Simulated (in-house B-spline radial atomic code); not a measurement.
Whole-atom quantities along the 53-electron series, configuration 1s2 2s2 2p6 3s2 3p6 3d10 4s2 4p6 4d10 4f5/2(6) 4f7/2(1). Breit and QED terms are first order and not part of the total energy; the density at the nucleus is averaged over the nuclear charge. Computed with a B-spline radial code for spherical atoms: Dirac-Hartree-Fock, jj configuration that fills j = l - 1/2 first, finite nuclei.

| ion | Z | E/Z² (Eh) | Σ<r²> (bohr²) | n(0)/Z³ (bohr⁻³) | Lamb diamagnetic shielding (ppm) | repulsion over attraction | Breit energy (eV) | self-energy (eV) | vacuum polarisation (eV) |
| --- | --- | --- | --- | --- | --- | --- | --- | --- | --- |
| Ac36+ | 89 | -3.1639 | 3.8421 | 6.0767 | 12290.9 | 0.10229 | 874.29 | 798.57 | -179.9 |
| Th37+ | 90 | -3.1801 | 3.7082 | 6.3085 | 12513.4 | 0.10102 | 909.74 | 837.24 | -191.44 |
| Pa38+ | 91 | ? | ? | ? | ? | ? | ? | ? | ? |
| U39+ | 92 | -3.2129 | 3.4603 | 6.908 | 12970.3 | 0.098492 | 984.08 | 919.94 | -217.04 |
| Np40+ | 93 | ? | ? | ? | ? | ? | ? | ? | ? |
| Pu41+ | 94 | -3.246 | 3.2358 | 7.6053 | 13443.7 | 0.096009 | 1063.19 | 1010.49 | -246.14 |
| Am42+ | 95 | -3.2626 | 3.1315 | 7.9939 | 13687 | 0.094783 | 1104.63 | 1058.92 | -262.16 |
| Cm43+ | 96 | -3.2795 | 3.0319 | 8.4971 | 13936.1 | 0.093559 | 1147.45 | 1109.59 | -279.55 |
| Bk44+ | 97 | ? | ? | ? | ? | ? | ? | ? | ? |
| Cf45+ | 98 | -3.3134 | 2.846 | 9.4119 | 14447.5 | 0.091151 | 1237.03 | 1217.82 | -317.26 |
| Es46+ | 99 | -3.3306 | 2.7592 | 9.9225 | 14711.3 | 0.089959 | 1283.96 | 1275.61 | -338.08 |
| Fm47+ | 100 | -3.3479 | 2.6761 | 10.433 | 14980.5 | 0.088777 | 1332.35 | 1336.05 | -360.18 |
| Md48+ | 101 | -3.3654 | 2.5965 | 11.013 | 15256.1 | 0.0876 | 1382.31 | 1399.33 | -383.94 |
| No49+ | 102 | -3.383 | 2.5202 | 11.632 | 15538.2 | 0.086429 | 1433.87 | 1465.62 | -409.35 |
| Lr50+ | 103 | -3.4008 | 2.4471 | 12.232 | 15826.2 | 0.085269 | 1487.01 | 1535.11 | -436.25 |

(1) Fill in the row of Pa38+.

(2) Fill in the row of Np40+.

(3) Fill in the row of Bk44+.

(4) With what power of Z does the column «vacuum polarisation (eV)» change over this range?

## Answers

(1) E/Z² (Eh): -3.1966; Σ<r²> (bohr²): 3.5811; n(0)/Z³ (bohr⁻³): 6.6772; Lamb diamagnetic shielding (ppm): 12740.6; repulsion over attraction: 0.099742; Breit energy (eV): 946.38; self-energy (eV): 877.69; vacuum polarisation (eV): -204.06.

(2) E/Z² (Eh): -3.2295; Σ<r²> (bohr²): 3.3453; n(0)/Z³ (bohr⁻³): 7.343; Lamb diamagnetic shielding (ppm): 13205.8; repulsion over attraction: 0.097238; Breit energy (eV): 1023.1; self-energy (eV): 964.21; vacuum polarisation (eV): -231.42.

(3) E/Z² (Eh): -3.2964; Σ<r²> (bohr²): 2.9369; n(0)/Z³ (bohr⁻³): 8.9541; Lamb diamagnetic shielding (ppm): 14189.3; repulsion over attraction: 0.09235; Breit energy (eV): 1191.56; self-energy (eV): 1162.53; vacuum polarisation (eV): -297.84.

(4) A fit of the logarithm of its size against log Z from Z = 89 to 103 has slope 6.07.

Timing: 15 timed runs behind this took 0.53 to 1.7 s of wall time each (median 0.9 s), on one thread (processor not recorded).
